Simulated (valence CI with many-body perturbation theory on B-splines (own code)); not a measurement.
Results of a calculation; reference values are marked as such.
# Level structure of Ts¹¹¹⁺

Level of theory: relativistic CI+MBPT: four valence electrons over a frozen Dirac-Fock core [He], a basis of 11 s, 11 p, 9 d, 7 f, 5 g, 2 h, 1 i functions for each j, with the one-electron correlation potential Σ1 (screened to all orders), the two-electron term Σ2, the three-electron term Σ3, Breit, model QED; selected single and double excitations, second order for the rest (own B-spline code, finite nucleus).

The last digits are not significant, and no measured levels were compared; by estimate large intervals hold to a few tenths of a per cent, small ones and those within an open d or f shell to about a per cent. Among the levels kept, up to 300 cm⁻¹ of a level comes from second order outside the variational space, and about a tenth of that is noise between levels of different J, which matters for small intervals. The start configuration was taken from a lighter ion of the sequence.

Levels 1 to 45 of 47, with energies above the lowest level, (2s^2 2p1/2^2) J=0. "Leading %" is the weight of the configuration and term that name the level; weights of strongly mixed levels are sums over their largest components and can fall short. In the jj column 3d3/2^4 stands for four electrons in 3d with j = 3/2.

| No. | Configuration | Term | J | E (eV) | Leading % | Second component | g | Leading jj |
| --- | --- | --- | --- | --- | --- | --- | --- | --- |
| 1 | 2s2.2p2 | 3P | 0 | 0 | 67 | 33 % 2s2.2p2 1S |  | 2s^2 2p1/2^2 (100 %) |
| 2 | 2s2.2p2 | 3P | 1 | 14487 | 100 |  | 1.422 | 2s^2 2p1/2 2p3/2 (100 %) |
| 3 | 2s2.2p2 | 1D | 2 | 14493 | 66 | 34 % 2s2.2p2 3P | 1.056 | 2s^2 2p1/2 2p3/2 (100 %) |
| 4 | 2s.2p3 | 3P° | 2 | 14951 | 50 | 23 % 2s.2p3 5S° | 1.396 | 2s 2p1/2^2 2p3/2 (100 %) |
| 5 | 2s.2p3 | 1P° | 1 | 15132 | 33 | 28 % 2s.2p3 3D° | 1.083 | 2s 2p1/2^2 2p3/2 (100 %) |
| 6 | 2s2.2p2 | 3P | 2 | 29157 | 65 | 33 % 2s2.2p2 1D | 1.237 | 2s^2 2p3/2^2 (98 %) |
| 7 | 2s2.2p2 | 1S | 0 | 29287 | 66 | 33 % 2s2.2p2 3P |  | 2s^2 2p3/2^2 (98 %) |
| 8 | 2s.2p3 | 5S° | 2 | 29441 | 52 | 44 % 2s.2p3 3D° | 1.494 | 2s 2p1/2 2p3/2^2 (100 %) |
| 9 | 2s.2p3 | 3D° | 3 | 29470 | 100 |  | 1.217 | 2s 2p1/2 2p3/2^2 (100 %) |
| 10 | 2s.2p3 | 3P° | 0 | 29653 | 100 |  |  | 2s 2p1/2 2p3/2^2 (100 %) |
| 11 | 2s.2p3 | 1D° | 2 | 29683 | 74 | 22 % 2s.2p3 3D° | 0.972 | 2s 2p1/2 2p3/2^2 (100 %) |
| 12 | 2s.2p3 | 3P° | 1 | 29688 | 48 | 23 % 2s.2p3 1P° | 1.200 | 2s 2p1/2 2p3/2^2 (100 %) |
| 13 | 2s.2p3 | 3S° | 1 | 29690 | 40 | 31 % 2s.2p3 3D° | 1.245 | 2s 2p1/2 2p3/2^2 (100 %) |
| 14 | 2p4 | 3P | 2 | 30185 | 66 | 33 % 2p4 1D | 1.240 | 2p1/2^2 2p3/2^2 (98 %) |
| 15 | 2p4 | 1S | 0 | 30317 | 65 | 33 % 2p4 3P |  | 2p1/2^2 2p3/2^2 (98 %) |
| 16 | 2s2.2p.3s | 3P° | 0 | 35045 | 99 |  |  | 2s^2 2p1/2 3s (99 %) |
| 17 | 2s2.2p.3s | 3P° | 1 | 35045 | 67 | 33 % 2s2.2p.3s 1P° | 1.222 | 2s^2 2p1/2 3s (100 %) |
| 18 | 2s2.2p.3p | 3D | 1 | 35156 | 74 | 22 % 2s2.2p.3p 1P | 0.553 | 2s^2 2p1/2 3p1/2 (100 %) |
| 19 | 2s2.2p.3p | 3P | 0 | 35297 | 64 | 32 % 2s2.2p.3p 1S |  | 2s^2 2p1/2 3p1/2 (96 %) |
| 20 | 2s.2p2.3s | 5P | 1 | 35483 | 38 | 33 % 2s.2p2.3s 3S | 1.898 | 2s 2p1/2^2 3s (100 %) |
| 21 | 2s.2p2.3s | 3P | 0 | 35592 | 64 | 32 % 2s.2p2.3s 1S |  | 2s 2p1/2^2 3s (96 %) |
| 22 | 2s.2p2.3p | 3P° | 1 | 35622 | 33 | 19 % 2s.2p2.3p 5D° | 1.230 | 2s 2p1/2^2 3p1/2 (100 %) |
| 23 | 2s.2p2.3p | 3P° | 0 | 35635 | 55 | 38 % 2s.2p2.3p 5D° |  | 2s 2p1/2^2 3p1/2 (99 %) |
| 24 | 2s2.2p.3p | 3D | 2 | 39490 | 50 | 33 % 2s2.2p.3p 1D | 1.095 | 2s^2 2p1/2 3p3/2 (100 %) |
| 25 | 2s2.2p.3p | 3P | 1 | 39494 | 50 | 30 % 2s2.2p.3p 3S | 1.488 | 2s^2 2p1/2 3p3/2 (100 %) |
| 26 | 2s2.2p.3d | 3F° | 2 | 39605 | 75 | 20 % 2s2.2p.3d 1D° | 0.693 | 2s^2 2p1/2 3d3/2 (100 %) |
| 27 | 2s2.2p.3d | 3D° | 1 | 39629 | 50 | 33 % 2s2.2p.3d 1P° | 0.821 | 2s^2 2p1/2 3d3/2 (100 %) |
| 28 | 2s.2p2.3p | 3P° | 2 | 39930 | 38 | 17 % 2s.2p2.3p 5P° | 1.434 | 2s 2p1/2^2 3p3/2 (100 %) |
| 29 | 2s.2p2.3p | 3D° | 1 | 39950 | 28 | 22 % 2s.2p2.3p 1P° | 1.148 | 2s 2p1/2^2 3p3/2 (100 %) |
| 30 | 2s.2p2.3d | 3D | 2 | 40047 | 30 | 16 % 2s.2p2.3d 3F | 1.035 | 2s 2p1/2^2 3d3/2 (100 %) |
| 31 | 2s.2p2.3d | 3D | 1 | 40049 | 50 | 32 % 2s.2p2.3d 5F | 0.481 | 2s 2p1/2^2 3d3/2 (100 %) |
| 32 | 2s2.2p.3d | 3F° | 3 | 40431 | 45 | 33 % 2s2.2p.3d 1F° | 1.052 | 2s^2 2p1/2 3d5/2 (100 %) |
| 33 | 2s2.2p.3d | 3P° | 2 | 40431 | 48 | 36 % 2s2.2p.3d 3D° | 1.271 | 2s^2 2p1/2 3d5/2 (100 %) |
| 34 | 2s.2p2.3d | 3D | 3 | 40856 | 40 | 15 % 2s.2p2.3d 5D | 1.278 | 2s 2p1/2^2 3d5/2 (100 %) |
| 35 | 2s.2p2.3d | 3D | 2 | 40881 | 27 | 23 % 2s.2p2.3d 3F | 1.043 | 2s 2p1/2^2 3d5/2 (100 %) |
| 36 | 2s.2p3 | 3P° | 2 | 44268 | 50 | 22 % 2s.2p3 5S° | 1.385 | 2s 2p3/2^3 (100 %) |
| 37 | 2s.2p3 | 1P° | 1 | 44449 | 34 | 27 % 2s.2p3 3D° | 1.089 | 2s 2p3/2^3 (100 %) |
| 38 | 2p4 | 3P | 1 | 44800 | 100 |  | 1.422 | 2p1/2 2p3/2^3 (100 %) |
| 39 | 2p4 | 1D | 2 | 44805 | 67 | 33 % 2p4 3P | 1.054 | 2p1/2 2p3/2^3 (100 %) |
| 40 | 2s2.2p.4s | 3P° | 0 | 46625 | 100 |  |  | 2s^2 2p1/2 4s (100 %) |
| 41 | 2s2.2p.4s | 3P° | 1 | 46628 | 67 | 33 % 2s2.2p.4s 1P° | 1.236 | 2s^2 2p1/2 4s (100 %) |
| 42 | 2s2.2p.4p | 3D | 1 | 46669 | 74 | 22 % 2s2.2p.4p 1P | 0.567 | 2s^2 2p1/2 4p1/2 (100 %) |
| 43 | 2s2.2p.4p | 3P | 0 | 46710 | 67 | 33 % 2s2.2p.4p 1S |  | 2s^2 2p1/2 4p1/2 (100 %) |
| 44 | 2s.2p2.4s | 5P | 1 | 47059 | 38 | 33 % 2s.2p2.4s 3S | 1.914 | 2s 2p1/2^2 4s (100 %) |
| 45 | 2s.2p2.4s | 3P | 0 | 47088 | 67 | 33 % 2s.2p2.4s 1S |  | 2s 2p1/2^2 4s (100 %) |

Where two levels of one J and parity lie close, their mixing, g and order are uncertain.

The ionisation energy to 2s2.2p 2P°_1/2 of the next ion comes out as 59798 eV. All 47 levels together are meant to be complete up to 47770 eV.

Cost: the calculation behind this took 2.4 min (wall time) on one thread of Arm Neoverse V2. The host was shared with other jobs.
